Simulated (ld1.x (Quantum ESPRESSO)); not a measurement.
## Pseudopotential generation for La: PAW, PBE, scalar-relativistic.

lanthanum, PAW, made with ld1.x (Quantum ESPRESSO) 7.5 (PBE, scalar-relativistic). Core [Xe], reference 4f0 5d1 6s2 6p0. Waves: 6s (bound): rcut 3.15, rcutus 3.85 bohr; 6s channel at 0.95 Ry: rcut 3.15, rcutus 3.85 bohr; 6p (bound, empty): rcut 2.80, rcutus 3.50 bohr; 6p channel at 0.85 Ry: rcut 2.80, rcutus 3.50 bohr; 5d (bound): rcut 2.70, rcutus 3.10 bohr; 5d channel at 2.05 Ry: rcut 2.70, rcutus 3.10 bohr; 4f (bound, empty): rcut 0.85, rcutus 1.10 bohr; 4f channel at 0.05 Ry: rcut 0.85, rcutus 1.10 bohr. Local part: all-electron potential smoothed inside 1.25 bohr (lloc = -2). Core correction: Bessel-smoothed model core, default radius (core density twice the valence density). Augmentation charge: PSQ, radius 0.80 bohr.

Question: Does this generation succeed?

Answer: No. ld1.x (Quantum ESPRESSO) 7.5 stopped with "new_paw_hamiltonian: negative rho": the spherical valence density built from the smooth waves and the augmentation charge turned negative at some radius.

The calculation behind this lasted 0.16 s of wall time on one thread (processor not recorded).
